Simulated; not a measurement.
HBFS, SMILES `F[B-]S` (charge -1, multiplicity 3).

Cartesian coordinates (Å):
```xyz
4

F     -1.8069    -0.4496     0.0818
B     -0.7812     0.4152    -0.2697
S      0.8680     0.4478     0.4720
H      1.7201    -0.4134    -0.2841
```
Charge -1, spin multiplicity 3.

### Question
Give the CASSCF energy and the corrected energy for frozen-core SC-NEVPT2@CASSCF(2e,2o)/aug-cc-pVTZ // B3LYP-D3(BJ)/def2-TZVPD.

### Answer

| Quantity | Value |
|---|---|
| CASSCF energy | -522.2873 Ha |
| corrected energy | -522.8167 Ha |
